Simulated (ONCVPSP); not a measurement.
**potassium: ONCV pseudisation with PBE, scalar-relativistic reference atom.**

```json
{
 "Element": "potassium",
 "Generator": "ONCVPSP 4.0.1",
 "Type": "optimised norm-conserving Vanderbilt (ONCV)",
 "Functional": "PBE",
 "Relativity": "scalar-relativistic",
 "Frozen core": "[Ne]",
 "Valence charge": "9",
 "Reference configuration": "3s2 3p6 (charge +1)",
 "Partial waves": "3s: rc 1.25 bohr, ncon 4, nbas 7, qcut 6 1/bohr, 2 projectors, debl 1.25 Ha; 3p: rc 1.85 bohr, ncon 3, nbas 7, qcut 8.9 1/bohr, 2 projectors, debl 0.9 Ha; d scattering state at 0.15 Ha: rc 2.00 bohr, ncon 5, nbas 9, qcut 4.9 1/bohr, 2 projectors, debl 2.9 Ha",
 "Local potential": "polynomial inside 0.85 bohr (lpopt 2, dvloc0 3 Ha)",
 "Core correction": "polynomial model core, fcfact 0.45"
}
```

In the s channel the program set the typed energies aside and used -1.523, 0.250 Ha. In the p channel the program set the typed energies aside and used -0.914, 0.250 Ha. In the d channel the program set the typed energies aside and used 0.050, 2.950 Ha.

Task: Estimate the cutoffs (Ha) at which the residual kinetic energy of the hardest occupied pseudo-wave falls to 1 and 0.1 mHa per electron.

Result: 35 Ha and 73 Ha.

Task: Does the potential have ghost states?

Result: No bound ghost flagged; no localised positive-energy state flagged.

Task: Which valence shell sets the plane-wave cutoff?

Result: 3s: 35 Ha for 1 mHa per electron, against 11 Ha for 3p.

Task: Tests: 3s2 3p6 4s1; 3s2 3p6 4s0.5; 3s2 3p6 4p1; 3s1 3p6 4s1. Which has the largest error in its energy relative to the reference configuration, and how large is it?

Result: 3s1 3p6 4s1, with +3.3 meV (all-electron minus pseudo) on +37.68 eV.

Run time: the ONCVPSP run behind this took 4.2 s on one thread (processor not recorded).
